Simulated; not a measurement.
`[CH3][Ge]([OH])([OH])[SiH3]` and `[CH3][Ge]([OH])([OH])[F]` differ in one atom or group.

PBE0-D4/def2-TZVP geometries, multiplicity 1. Each molecule was computed in one conformer, which needn't be the lowest.

Scalar relativity is left out up to krypton.

```csv
property,`[CH3][Ge]([OH])([OH])[SiH3]`
HOMO energy (ωB97M-V/def2-TZVPP) / eV,-9.92
HOMO energy (PBE/def2-TZVPP) / eV,-6.52
HOMO–LUMO gap (PBE/def2-TZVPP) / eV,5.77
size of the dipole moment (B3LYP/def2-TZVPP) / D,0.57
HOMO energy (PBE0/def2-TZVPP) / eV,-7.82
size of the dipole moment (ωB97M-V/def2-TZVPP) / D,0.56
```

Question: Give the same properties after the change, and the shifts. (An estimate is asked.)

Answer: the program gave:
```tsv
property	`[CH3][Ge]([OH])([OH])[F]`	shift
HOMO energy (ωB97M-V/def2-TZVPP) / eV	-11.41	-1.49
HOMO energy (PBE/def2-TZVPP) / eV	-7.30	-0.78
HOMO–LUMO gap (PBE/def2-TZVPP) / eV	6.54	0.77
size of the dipole moment (B3LYP/def2-TZVPP) / D	1.10	0.53
HOMO energy (PBE0/def2-TZVPP) / eV	-9.01	-1.19
size of the dipole moment (ωB97M-V/def2-TZVPP) / D	1.08	0.52
```

With PBE0 the HOMO falls by 1.19 eV and the LUMO rises by 0.11 eV, so the gap widens by about 1.30 eV. PBE moves the HOMO by -0.78 eV and ωB97M-V by -1.49 eV. Dipoles are sizes alone; their direction can turn.

B3LYP here is the variant with VWN-RPA as its local correlation; programs differ in this.

Positive LUMOs are unbound, so they and the gaps depend on the basis.

Wall-clock times of runs on species here (10 to 13 atoms): PBE0-D4/def2-TZVPP single point (2 runs), 2.3 to 2.8 s each on 2 to 4 threads, plus one NVIDIA H100 GPU for one of the runs; PBE0-D4/def2-TZVP vibrational analysis, 91 s on 4 threads. They ran on AMD EPYC 7R13 or Intel Xeon 6975P-C. The hosts and some GPUs were shared with other jobs. The program was a development build.
